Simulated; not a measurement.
Reactions of `[OH][Ga]([OH])[Br]`.

Program: an electronic-structure code. Geometries: PBE0-D4/def2-TZVP. ΔE: electronic, gas phase. CCSD(T)/CBS adds triple-zeta CCSD(T) − MP2 to the extrapolated MP2 energy (def2 sets, frozen cores). This one scheme is used for every species, atoms too. DFT in def2-TZVPP. B3LYP here is the variant with VWN-RPA as its local correlation; programs differ in this. No spin–orbit coupling; open shells (•) take unrestricted orbitals. Spin–orbit coupling would lower the free atoms: clearly for Br. Bonds to Br, Ga are less sure, by a few kJ/mol each and by 10 to 20 or more in all where they break to atoms, as the def2 sets lack core-valence functions. Scalar relativity is left out up to krypton. One conformer a species, not always the lowest.

```tsv
reaction	MP2/CBS(def2) (kcal/mol)	B3LYP-D4 (kcal/mol)	CCSD(T)/CBS(def2) (kcal/mol)
`[OH][Ga]([OH])[Br]` → Br• + `[OH][Ga][OH]`•	101.4	88.9	97.7
`[OH][Ga]([OH])[Br]` + CH₃OH → `C[O][Ga]([OH])[Br]` + H₂O	-0.3	0.4	-0.1
`[OH][Ga]([OH])[Br]` + CH₃OH → `C[O][Ga]([OH])[OH]` + HBr	18.1	17.9	17.7
`[OH][Ga]([OH])[Br]` + NH₃ → `[NH2][Ga]([OH])[OH]` + HBr	21.7	22.5	21.3
`[OH][Ga]([OH])[Br]` + `CC` → `C[CH2][Ga]([OH])[OH]` + HBr	32.1	32.9	31.6
`[OH][Ga]([OH])[Br]` + HBr → `[OH][Ga]([Br])[Br]` + H₂O	-17.3	-16.4	-16.7
`[OH][Ga]([OH])[Br]` + `B[SiH2]CF` → `[OH][Ga]([OH])[F]` + `B[SiH2]CBr`	-4.0	0.3	-1.8
`[OH][Ga]([OH])[Br]` + `O[SiH3]` → `[OH][Ga]([Br])[O][SiH3]` + H₂O	-4.1	-3.5	-4.1
`[OH][Ga]([OH])[Br]` → `[OH][Ga][Br]`• + `[OH]`•	116.7	98.8	108.9
`[OH][Ga]([OH])[Br]` + H–F → `[OH][Ga]([F])[Br]` + H₂O	-3.7	-5.7	-4.3
```

Largest T1 diagnostic: 0.017, for `[OH][Ga][OH]`•.

Wall times of runs on species here (2 to 12 atoms): PBE0-D4/def2-TZVPP single point (21 runs), 0.15 to 11 s each on 2 to 4 threads; PBE0-D4/def2-TZVP vibrational analysis (19 runs), 0.8 s to 9.2 min each on 2 to 4 threads, plus one NVIDIA H100 GPU for 2 of the runs. They ran on various AMD EPYC and Arm Neoverse processors (where recorded). Some hosts and some GPUs were shared, and the program was a development build.
